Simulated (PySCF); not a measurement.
# Spin-state energies of [Cr(CN)5]3-

[Cr(CN)5]3-: Cr(II) (d4), charge -3. The structure is a PBE0-D3(BJ)/def2-SVP, IEF-PCM water geometry optimised for multiplicity 5; coordination trigonal bipyramidal, point group C2v, metal–donor distances 2.10–2.15 Å.

```
11

Cr    0.000    0.000    0.000
C    -0.009    0.015    2.101
N    -0.013    0.023    3.271
C    -0.009    0.015   -2.101
N    -0.013    0.023   -3.271
C     2.149   -0.094    0.000
N     3.319   -0.157    0.000
C    -1.068    1.850    0.000
N    -1.654    2.864    0.000
C    -0.993   -1.908    0.000
N    -1.524   -2.953    0.000
```

Method (PySCF 2.14, density fitting): CASSCF(4,5) with orbitals averaged over all microstates of the shell, strongly contracted NEVPT2 on the averaged canonical orbitals; basis x2c-TZVPall on the metal, x2c-SVPall elsewhere; spin-free X2C; IEF-PCM water; spin-orbit coupling by state interaction with the mean-field operator over all roots.

The unrestricted Kohn–Sham energies use the same basis, Hamiltonian, solvent and geometry. All energies are vertical, in cm⁻¹ above the lowest state with 2S+1 = 5; a negative value means that the lower spin is more stable. A dash marks a spin without a sound unrestricted solution.

```
method  2S+1 = 3  2S+1 = 1
  BP86      8646         –
 TPSSh      9865         –
 B3LYP     10056         –
  PBE0     11889         –
```

Task: What do CASSCF and NEVPT2 in the d shell give?

Result: 
```tsv
method	2S+1 = 3	2S+1 = 1
CASSCF	15166	23124
NEVPT2	13267	20138
```

Task: How does exact exchange act on the 2S+1 = 3 state?

Result: From BP86 (0 % exact exchange) to PBE0 (25 %) it moves by +3243 cm⁻¹ against the high-spin state, so more exact exchange favours high spin, the usual trend.

The functionals differ in more than their exact exchange.

The active space of the d orbitals alone lacks metal–ligand bonding pairs, which usually tilts NEVPT2 towards high spin.

Time and hardware: 5 timed runs behind this (inputs of 11 atoms) took 17 to 78 s of wall time each (median 46 s), on one thread of Intel Xeon 6975P-C. The hosts were shared with other jobs, which can slow a run.
